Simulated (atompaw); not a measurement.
## Building the PAW (atompaw) potential for copper (PBE, scalar-relativistic).

```json
{
  "Element": "copper",
  "Generator": "atompaw 4.2.0.5",
  "Type": "PAW",
  "Functional": "PBE",
  "Relativity": "scalar-relativistic",
  "Frozen core": "[Ar]",
  "Valence charge": "11",
  "Reference configuration": "3d10 4s1 4p0",
  "Partial waves": "4s (bound): rc 3.00 bohr; 4s channel at 1.7 Ry: rc 2.10 bohr; 4p (bound, empty): rc 3.00 bohr; 4p channel at 0.7 Ry: rc 3.00 bohr; 3d (bound): rc 1.70 bohr; 3d channel at 0.85 Ry: rc 1.70 bohr",
  "Local potential": "troulliermartins scheme with l = 3 at 0 Ry, radius 2.45 bohr",
  "Core correction": "smooth core density matched at 1.85 bohr",
  "Augmentation charge": "besselshape compensation charge, radius 2.40 bohr; PAW radius 3.00 bohr; waves and projectors: custom rrkj vanderbiltortho"
}
```

All-electron outer shells of the reference configuration (PBE, scalar-relativistic, ld1.x):

```csv
shell,level (eV),outermost node (bohr),outermost maximum (bohr)
3s,-114.70,0.29,0.61
3p,-72.14,0.26,0.62
3d,-5.04,–,0.60
4s,-4.61,0.89,2.27
4p,-0.70,0.97,3.65
```

Q: Estimate the cutoffs (Ry, on a coarse ladder) from which the occupation-weighted sum of valence levels, in a spherical-Bessel basis at the reference potential, stays within 10 and 1 mRy of its value at 400 Ry.

A: 40 Ry and 60 Ry.

Q: Does the potential have ghost states?

A: No extra level below or beside the all-electron valence levels (s, p, d, f tested).

Q: Is the overlap operator S = 1 + Σ q|β⟩⟨β| positive definite (Bessel basis up to 400 Ry)?

A: Yes: its lowest eigenvalue is 0.25 (d channel).

Q: Which valence shell sets the plane-wave cutoff?

A: 3d: its level needs 40 Ry to come within 1 mRy, against 6 Ry for 4s.

The atompaw run behind this needed 7 s (wall time) on one thread (processor not recorded).
